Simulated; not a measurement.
The gradient vanishes at this geometry of [H5OSi2]+.

```xyz
8

Si     1.7184    -0.3915     0.2911
O      0.2428     0.0343     0.1136
Si    -1.4215     0.3301    -0.2356
H      2.2226    -1.5518    -0.4561
H      2.5598     0.3890     1.2066
H     -1.4284     1.6912    -0.7949
H     -1.8100    -0.7138    -1.1979
H     -2.0834     0.2126     1.0733
```
Charge +1, spin multiplicity 1.

Q: Minimum or saddle, according to r2SCAN/def2-TZVP, unrestricted as run?

A: Minimum. Harmonic wavenumbers (cm⁻¹): 44, 55, 146, 510, 683, 705, 705, 715, 932, 942, 947, 973 (the lowest ones). No other multiplicity that converged ends lower. At this point <S²> = 0.00.
